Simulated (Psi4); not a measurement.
The Psi4 input, for the HCO radical with its C–O bond stretched well beyond its equilibrium length:
```
memory 2 GB

molecule {
0 2
C     0.05077793    0.58558918    0.01134278
O     0.07033488   -0.94802312   -0.02083489
H    -0.83124157    1.23936563    0.03921745
}

set {
  basis 6-31g**
  reference uks
}

energy('cam-b3lyp')
print_variables()
```

Task: Give the dipole moment at the level CAM-B3LYP/6-31G** run with Psi4.

Result: 2.70 D

Task: Predict the number of basis functions from CAM-B3LYP/6-31G**.

Result: 35

Task: Predict the <S^2> from CAM-B3LYP/6-31G**.

Result: 0.760

These values belong to the state on which the SCF converged, which isn't shown to be the lowest.
